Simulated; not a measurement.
Polarisability of the rubidium ion Rb+, [Kr], at imaginary frequency. Calculated with a radial shooting solver on a logarithmic mesh with Libxc functionals: non-relativistic Kohn-Sham, PBE, spin-unpolarised, spherical densities, point nucleus; relativity is left out, which matters for an element this heavy. Response by self-consistent Sternheimer equations with the Hartree and adiabatic LDA kernel.

w (hartree),alpha1(iw) (bohr^3),alpha2(iw) (bohr^5)
0.00266,9.524,39.74
0.0143,9.521,39.73
0.0360,9.504,39.68
0.0697,9.450,39.52
0.118,9.316,39.11
0.186,9.028,38.24
0.280,8.478,36.53
0.413,7.544,33.50
0.605,6.170,28.73
0.892,4.484,22.24
1.35,2.811,14.89
2.12,1.494,8.195
3.59,0.6727,3.501
6.94,0.2521,1.069
17.5,0.06225,0.1879

Static values: alpha1 = 9.524 bohr^3 (1.411 angstrom^3; uncoupled 14.99), alpha2 = 39.74 bohr^5, alpha3 = 349.0 bohr^7. C6 = 58.00, C8 = 1320, triple-dipole C9 = 402.3 atomic units. One-pole (London) frequency 4 C6 / (3 alpha1^2) = 0.853 hartree, against 0.796 for minus the highest occupied eigenvalue.

Time and hardware: the calculation behind this took 3.6 s (wall time) on one thread (processor not recorded).
